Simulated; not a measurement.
Isoelectronic series with 13 electrons, all held in the configuration [Ne] 3s2 3p1, which need not be the ground one along the series. All-electron calculation, Dirac Kohn-Sham, PBE, spin-unpolarised, spherical densities, point nucleus; open shells are shared between the two j in proportion to 2j + 1. Program: a radial shooting solver on a logarithmic mesh with Libxc functionals. Total energies (hartree) and mean radii <r> (bohr) (* marks an orbital that is empty in some or all of the ions):

\begin{tabular}{lrrrrrr}
ion & E (hartree) & 3d3/2* & 3p3/2 & 3p1/2 & 3s1/2 & 2p3/2 \\ \hline
Db92+ & -26882.4207 & 0.1022 & 0.1212 & 0.1033 & 0.1118 & 0.04732 \\
Bh94+ & -28208.2310 & 0.09985 & 0.1184 & 0.1000 & 0.1084 & 0.04629 \\
Mt96+ & -29594.8422 & 0.09756 & 0.1158 & 0.09683 & 0.1050 & 0.04530 \\
Rg98+ & -31047.6884 & 0.09535 & 0.1133 & 0.09369 & 0.1017 & 0.04435 \\
Mc102+ & -34179.3580 & 0.09117 & 0.1085 & 0.08757 & 0.09535 & 0.04255 \\
Ts104+ & -35875.6400 & 0.08919 & 0.1062 & 0.08457 & 0.09223 & 0.04169 \\
\end{tabular}

Timing: 6 timed runs behind this took 0.06 to 3.7 s of wall time each (median 0.08 s), on one thread of Intel Xeon Platinum 8488C. The hosts were shared with other jobs.
